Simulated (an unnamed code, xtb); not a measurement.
CH4KNSi: 9 structures ranked

9 gas-phase structures of CH4KNSi, found in a search over its isomers (lower ones may exist). Each was relaxed with GFN2-xTB:

A. `[SiH2]=N[CH2][K]`, a singlet
B. a singlet given by its coordinates
C. `C/N=[SiH]\[K]`, a singlet
D. `[K][Si@@H]1CN1`, a singlet
E. `[K][N]1C[SiH2]1`, a singlet
F. `C=N[SiH2][K]`, a singlet
G. a singlet given by its coordinates
H. `[H]/N=[Si](/C)[K]`, a singlet
I. `[SiH3]/N=[CH]\[K]`, a singlet

B (Å):

```yaml
atoms:
  - { symbol: C, position_ang: [-1.3384, 0.3556, 0.8234] }
  - { symbol: K, position_ang: [-3.1392, -3.6387, -1.2755] }
  - { symbol: N, position_ang: [-3.6385, -1.5616, 0.0156] }
  - { symbol: Si, position_ang: [-2.0281, -1.2341, -0.0154] }
  - { symbol: H, position_ang: [-1.7641, 1.2500, 0.3672] }
  - { symbol: H, position_ang: [-1.5931, 0.3765, 1.8835] }
  - { symbol: H, position_ang: [-0.2551, 0.4337, 0.7461] }
  - { symbol: H, position_ang: [-4.2208, -0.8767, 0.4993] }
```

Close contacts (Å): C1–Si4 1.93, K2–N3 2.50, K2–Si4 2.93, N3–Si4 1.64, C1–H5 1.09, C1–H6 1.09, C1–H7 1.09, N3–H8 1.02.

G (Å):

| atom | x (Å) | y (Å) | z (Å) |
| --- | --- | --- | --- |
| C | -1.3156 | 1.0005 | -1.0061 |
| K | -4.7527 | -0.6509 | -0.0175 |
| N | -2.3502 | 0.3090 | -0.2779 |
| Si | -2.1402 | -0.2765 | 1.2420 |
| H | -1.0075 | 1.9355 | -0.5176 |
| H | -0.4088 | 0.3951 | -1.1413 |
| H | -1.6820 | 1.2624 | -2.0044 |
| H | -0.8001 | -0.0933 | 1.9125 |

Close contacts (Å): C1–N3 1.44, K2–N3 2.60, K2–Si4 2.92, N3–Si4 1.64, C1–H5 1.10, C1–H6 1.10, C1–H7 1.10, Si4–H8 1.51.

Task: Make a reasoned guess at their ranking by r2SCAN-D4/def2-SVP single-point energy.

Result: Calculated order at r2SCAN-D4/def2-SVP: B (0.0), G (71.5), H (84.5), F (102.6), D (112.1), E (137.6), C (139.4), I (182.6), A (219.6) kJ/mol. Less than 1 kcal/mol parts E and C, so the order within that pair means little.

Energies above the lowest of each column, in kJ/mol; the last columns are at B3LYP-D3(BJ)/def2-SVP geometries and were run for some of them only (a dash: not run or not comparable):

```tsv
structure	GFN2-xTB	HF/STO-3G	r2SCAN-D4/def2-SVP	B3LYP-D3(BJ)/def2-SVP
B	0.0	23.0	0.0	0.0
G	8.9	76.0	71.5	54.8
H	10.2	61.2	84.5	–
F	46.9	0.0	102.6	–
D	85.7	46.3	112.1	–
E	96.1	150.8	137.6	–
C	5.4	115.7	139.4	–
I	93.6	134.5	182.6	–
A	92.3	298.2	219.6	–
```

B3LYP-D3(BJ)/def2-SVP puts B lowest of those it was run on; HF/STO-3G picks F. Some further structures that were screened fall inside this span and aren't listed. Flexible structures stand in one conformer each, not always the lowest. Frequencies (B3LYP-D3(BJ)/def2-SVP) were run for B alone.

Over these structures GFN2-xTB departs from r2SCAN-D4/def2-SVP by 34.0 kJ/mol on average once a common shift is removed. The r2SCAN-D4/def2-SVP energy: about 0.82 s on a shared host (unnamed code).

Hardware used for the timed runs behind this: 2 threads of AMD EPYC 9R45 (Zen 5). The machines were shared, and the unnamed code was a development build.
